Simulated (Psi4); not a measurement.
Input for Psi4:
```
memory 2 GB

molecule {
-1 2
  N     0.00090000   -0.00390000    0.27590000
  H    -0.58120000   -0.74240000   -0.10050000
  H    -0.35390000    0.87610000   -0.07850000
  H     0.93420000   -0.12990000   -0.09690000
}

set basis sto-3g
set reference uks

energy('pbe')
print_variables()
```

Problem. Estimate the total energy that PBE/STO-3G (Psi4 1.11) returns for this input.

Solution. -55.1557 Eh

Problem. Estimate the <S^2> that PBE/STO-3G returns for this input.

Solution. 0.750

Problem. What number of basis functions does PBE/STO-3G give?

Solution. 8

Problem. Estimate the nuclear repulsion energy that PBE/STO-3G returns for this input.

Solution. 11.9428 Eh

A gas-phase anion may not be bound at this level; its values then depend on the basis.

These values belong to the state on which the SCF converged, which isn't shown to be the lowest.
